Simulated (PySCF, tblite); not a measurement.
Isomers of C3H8NSi (doublet state). All values are computed: GFN2-xTB (tblite) harmonic vibrations without scaling, gas phase. Against measured fundamentals such values can be off by several per cent, at times by over 20. Modes of hydrogen on silicon can be 10 to 20 % off. One conformer each. Open shells enter through the occupations alone, without spin polarisation, and single modes of such species can be off by tens of per cent.

Electronic energies: B3LYP/pcH-1 single points on the GFN2-xTB geometries (PySCF, gas phase).

| SMILES | electronic energy, lowest = 0 (kJ/mol) |
| --- | --- |
| C=N[Si](C)C | 6.3 |
| [SiH3]C[C@H]1[CH]N1 | 217.7 |
| [CH2]/C=N/[SiH2]C | 0.0 |
| [CH2][SiH2]/N=C/C | 42.7 |
| [CH]1C[SiH2]CN1 | 58.9 |
| C1C[SiH2]C[N]1 | 74.8 |
| C/C=N/[SiH]C | 17.5 |

**Question.** How do GFN2-xTB zero-point energies change the relative energies?

**Answer.** 
```tsv
SMILES	ZPE (kJ/mol)	of it from modes above 1550 cm⁻¹	electronic (kJ/mol)	with ZPE, lowest = 0 (kJ/mol)	lowest mode (cm⁻¹)	rings
[CH2]/C=N/[SiH2]C	253.9	135.8	0.0	0.0	76	0
C=N[Si](C)C	267.5	145.0	6.3	19.9	57	0
C/C=N/[SiH]C	264.5	139.5	17.5	28.0	42	0
[CH2][SiH2]/N=C/C	250.7	144.8	42.7	39.5	80	0
[CH]1C[SiH2]CN1	262.0	135.3	58.9	67.1	95	1
C1C[SiH2]C[N]1	263.6	132.3	74.8	84.5	84	1
[SiH3]C[C@H]1[CH]N1	254.4	132.3	217.7	218.3	63	1
```

The zero-point energies span 16.8 kJ/mol, from `[CH2][SiH2]/N=C/C` to `C=N[Si](C)C`. The order is unchanged.

**Question.** And how do the electronic energies of GFN2-xTB itself compare?

**Answer.** `[CH2]/C=N/[SiH2]C` 43.9; `C=N[Si](C)C` 53.3; `C/C=N/[SiH]C` 0.0; `[CH2][SiH2]/N=C/C` 106.5; `[CH]1C[SiH2]CN1` 81.2; `C1C[SiH2]C[N]1` 73.5; `[SiH3]C[C@H]1[CH]N1` 188.0 kJ/mol, lowest = 0. Against the energies above, taken from the same isomer `[CH2]/C=N/[SiH2]C`, the largest difference is 73.6 kJ/mol.

**Question.** What do entropy and thermal enthalpy add at 298.15 K and 1 bar (rigid rotor, harmonic oscillator, one conformer each)?

**Answer.** 
| SMILES | point group | symmetry number | S (J/(mol K)) | H − H(0) (kJ/mol) | ZPE + H − H(0) − TS (kJ/mol) |
| --- | --- | --- | --- | --- | --- |
| [CH2]/C=N/[SiH2]C | C1 | 1 | 367.1 | 23.35 | 167.8 |
| C=N[Si](C)C | Cs | 1 | 382.6 | 24.80 | 178.2 |
| C/C=N/[SiH]C | C1 | 1 | 376.9 | 24.08 | 176.2 |
| [CH2][SiH2]/N=C/C | C1 | 1 | 370.2 | 24.25 | 164.6 |
| [CH]1C[SiH2]CN1 | C1 | 1 | 329.7 | 19.30 | 183.0 |
| C1C[SiH2]C[N]1 | C1 | 1 | 326.7 | 18.55 | 184.8 |
| [SiH3]C[C@H]1[CH]N1 | C1 | 1 | 346.0 | 20.63 | 171.9 |

S holds R ln(2S + 1) for the spin.

Wall-clock times with 13 atoms in the input: PySCF (7 runs), 26 to 45 s each. They ran on one thread of various Arm Neoverse and Intel Xeon processors. The hosts were shared, so the times are rough.
